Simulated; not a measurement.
Steps of a relaxation of C$_{2}$H$_{6}$BClOSi, SMILES `BC(C=O)[SiH2]Cl` with RKS PBE-D4/def2-SVP.

```sh
$ dft run in.yaml --threads 4 --pin off --events-out ev --progress --plain --max-ram 10444MiB
```

```yaml
crystal:
  periodic: [false, false, false]
  atoms:
    - {symbol: B, position_ang: [0.098800, -1.365400, 1.052100]}
    - {symbol: C, position_ang: [0.049100, 0.169000, 0.479200]}
    - {symbol: C, position_ang: [1.407400, 0.613900, 0.093800]}
    - {symbol: O, position_ang: [2.146200, 0.048200, -0.770000]}
    - {symbol: Si, position_ang: [-1.101200, 0.291900, -1.008300]}
    - {symbol: Cl, position_ang: [-1.180900, 2.298800, -1.658100]}
    - {symbol: H, position_ang: [1.072800, -1.954400, 1.085600]}
    - {symbol: H, position_ang: [-0.917300, -1.783600, 1.425200]}
    - {symbol: H, position_ang: [-0.329100, 0.856400, 1.320900]}
    - {symbol: H, position_ang: [1.892500, 1.456900, 0.645100]}
    - {symbol: H, position_ang: [-2.462100, -0.130100, -0.570800]}
    - {symbol: H, position_ang: [-0.599300, -0.556800, -2.060900]}
basis:
  gaussian: {orbitals: def2-SVP}
hamiltonian: {xc: pbe, dispersion: d4}
relax: {f_tol: 0.03, max_steps: 200}
```

Positions (Å) and forces (eV/Å) along the path, 10 of 11 steps:

```xyz
12
step=1 energy=-25270.0850 eV
B     0.099   -1.365    1.052   -0.939    2.723   -1.000
C     0.049    0.169    0.479    0.384   -0.389    1.453
C     1.407    0.614    0.094    3.092   -1.422   -2.272
O     2.146    0.048   -0.770   -2.251    1.190    1.934
Si   -1.101    0.292   -1.008   -0.587    0.837    0.554
Cl   -1.181    2.299   -1.658    0.047   -0.483    0.133
H     1.073   -1.954    1.086    1.690   -0.997    0.019
H    -0.917   -1.784    1.425   -1.173   -0.655    0.561
H    -0.329    0.856    1.321   -0.098   -0.700   -0.782
H     1.893    1.457    0.645   -0.324    0.372    0.257
H    -2.462   -0.130   -0.571   -0.188    0.033   -0.016
H    -0.599   -0.557   -2.061    0.347   -0.508   -0.840
12
step=2 energy=-25270.3141 eV
B     0.050   -1.358    1.042   -0.192    1.241   -0.279
C     0.100    0.153    0.507    0.125   -0.886    1.261
C     1.482    0.584    0.147    1.040    1.078   -2.652
O     2.129    0.112   -0.804   -0.819    0.016    1.645
Si   -1.078    0.264   -0.973   -0.158    0.342   -0.080
Cl   -1.133    2.247   -1.619    0.009    0.002    0.022
H     1.048   -2.004    1.044    0.402   -0.430   -0.055
H    -0.988   -1.772    1.479   -0.288   -0.214    0.126
H    -0.352    0.803    1.313    0.001   -0.234   -0.349
H     1.864    1.585    0.559   -0.218   -0.653    0.483
H    -2.469   -0.113   -0.563    0.041   -0.044    0.061
H    -0.576   -0.554   -2.098    0.058   -0.219   -0.183
12
step=3 energy=-25270.4483 eV
B     0.049   -1.334    1.041    0.102    0.454   -0.273
C     0.107    0.158    0.509    0.023   -0.456    0.681
C     1.470    0.631    0.111    1.707    0.032   -1.464
O     2.167    0.081   -0.758   -1.152    0.542    1.306
Si   -1.087    0.255   -0.967   -0.129    0.088   -0.202
Cl   -1.135    2.234   -1.608    0.002    0.093   -0.023
H     1.050   -2.014    0.996   -0.033   -0.120    0.005
H    -0.998   -1.765    1.484    0.022   -0.006    0.041
H    -0.375    0.800    1.288   -0.048    0.034   -0.150
H     1.896    1.591    0.590   -0.541   -0.550    0.019
H    -2.476   -0.119   -0.544    0.071   -0.039    0.038
H    -0.590   -0.574   -2.107   -0.023   -0.072    0.023
12
step=4 energy=-25270.5128 eV
B     0.070   -1.321    1.016   -0.065   -0.203    0.087
C     0.110    0.158    0.533   -0.172    0.068    0.114
C     1.470    0.630    0.124    0.631    0.136   -0.414
O     2.162    0.029   -0.681   -0.088    0.107    0.159
Si   -1.079    0.270   -0.968   -0.062   -0.048   -0.125
Cl   -1.144    2.244   -1.643    0.058   -0.055    0.079
H     1.054   -2.034    0.907   -0.180    0.058   -0.020
H    -0.960   -1.748    1.518    0.125    0.003   -0.032
H    -0.400    0.820    1.268   -0.042    0.047    0.025
H     1.856    1.594    0.587   -0.219   -0.125    0.043
H    -2.459   -0.112   -0.526    0.014    0.007    0.025
H    -0.602   -0.583   -2.102    0.001    0.005    0.060
12
step=5 energy=-25270.5273 eV
B     0.063   -1.319    1.015   -0.033   -0.164   -0.001
C     0.116    0.162    0.535   -0.164   -0.003    0.119
C     1.476    0.643    0.118    0.256    0.101   -0.106
O     2.174    0.041   -0.673    0.100   -0.014   -0.065
Si   -1.077    0.259   -0.966   -0.008   -0.051   -0.042
Cl   -1.121    2.235   -1.627    0.028   -0.026    0.024
H     1.024   -2.054    0.866   -0.135    0.073   -0.004
H    -0.961   -1.742    1.530    0.101    0.032   -0.008
H    -0.405    0.829    1.260   -0.003    0.043    0.009
H     1.840    1.610    0.583   -0.130   -0.021    0.038
H    -2.454   -0.118   -0.514    0.003    0.011   -0.002
H    -0.598   -0.603   -2.093   -0.014    0.017    0.038
12
step=6 energy=-25270.5361 eV
B     0.049   -1.320    0.994    0.051   -0.086    0.144
C     0.119    0.168    0.543   -0.065   -0.018    0.074
C     1.483    0.658    0.120    0.086   -0.041   -0.043
O     2.192    0.060   -0.665    0.060    0.020   -0.044
Si   -1.072    0.244   -0.959   -0.016    0.042   -0.047
Cl   -1.105    2.217   -1.631    0.013   -0.018    0.000
H     0.982   -2.075    0.799   -0.087    0.039   -0.051
H    -0.955   -1.724    1.557    0.041    0.013   -0.040
H    -0.398    0.838    1.269    0.003    0.018   -0.030
H     1.825    1.628    0.589   -0.072    0.027    0.027
H    -2.452   -0.122   -0.506    0.004    0.002   -0.012
H    -0.590   -0.626   -2.076   -0.018    0.001    0.022
12
step=8 energy=-25270.5456 eV
B     0.049   -1.330    0.995   -0.014   -0.037   -0.025
C     0.119    0.163    0.562   -0.044   -0.051    0.044
C     1.475    0.678    0.126   -0.006    0.000   -0.004
O     2.202    0.109   -0.661    0.008    0.008    0.004
Si   -1.062    0.233   -0.954    0.001    0.028    0.014
Cl   -1.035    2.191   -1.666    0.006   -0.014    0.002
H     0.917   -2.113    0.667   -0.015    0.032    0.013
H    -0.916   -1.718    1.630    0.036    0.001    0.001
H    -0.397    0.835    1.287    0.024    0.025   -0.040
H     1.773    1.661    0.599    0.008    0.011    0.005
H    -2.455   -0.088   -0.509   -0.001    0.003   -0.003
H    -0.594   -0.677   -2.043   -0.005   -0.007   -0.009
12
step=9 energy=-25270.5460 eV
B     0.047   -1.330    0.996    0.030   -0.007   -0.058
C     0.116    0.163    0.565   -0.046   -0.009    0.041
C     1.474    0.675    0.131   -0.009    0.000   -0.045
O     2.200    0.107   -0.659    0.003    0.012    0.024
Si   -1.062    0.233   -0.953    0.012    0.005   -0.009
Cl   -1.029    2.188   -1.672    0.005   -0.009    0.006
H     0.920   -2.100    0.649   -0.027   -0.006    0.033
H    -0.907   -1.724    1.640    0.018   -0.010    0.010
H    -0.401    0.841    1.282    0.021    0.015   -0.010
H     1.774    1.657    0.605    0.004    0.003    0.011
H    -2.457   -0.084   -0.509   -0.003    0.007    0.000
H    -0.597   -0.681   -2.041   -0.008   -0.002   -0.002
12
step=10 energy=-25270.5464 eV
B     0.050   -1.335    0.993    0.061    0.017    0.024
C     0.113    0.159    0.563   -0.065   -0.006   -0.022
C     1.468    0.679    0.129    0.045   -0.033    0.047
O     2.200    0.113   -0.656   -0.004    0.017   -0.018
Si   -1.063    0.234   -0.957   -0.005    0.004    0.009
Cl   -1.016    2.188   -1.678    0.010   -0.003   -0.002
H     0.922   -2.105    0.648   -0.024   -0.004   -0.005
H    -0.891   -1.729    1.656   -0.011   -0.007   -0.015
H    -0.403    0.838    1.279    0.008    0.004    0.000
H     1.767    1.657    0.613   -0.014    0.010   -0.020
H    -2.461   -0.068   -0.514    0.000   -0.001    0.001
H    -0.608   -0.687   -2.043   -0.002    0.001   -0.001
12
step=11 energy=-25270.5468 eV
B     0.052   -1.336    0.993    0.014    0.008    0.010
C     0.112    0.158    0.565   -0.022   -0.025   -0.003
C     1.467    0.681    0.131    0.002    0.010   -0.008
O     2.200    0.120   -0.657    0.003    0.001    0.006
Si   -1.063    0.232   -0.956    0.005    0.011    0.013
Cl   -1.002    2.184   -1.680    0.001    0.001   -0.007
H     0.917   -2.110    0.640   -0.004    0.006   -0.003
H    -0.888   -1.731    1.657   -0.002   -0.002   -0.007
H    -0.402    0.838    1.282    0.002   -0.001    0.000
H     1.758    1.664    0.611    0.002   -0.005   -0.002
H    -2.463   -0.062   -0.512    0.002    0.000    0.000
H    -0.612   -0.693   -2.040   -0.003   -0.002    0.001
```

Run time 22 s (4 threads of an Arm Neoverse V1 on a shared host); peak host memory 0.19 GiB.
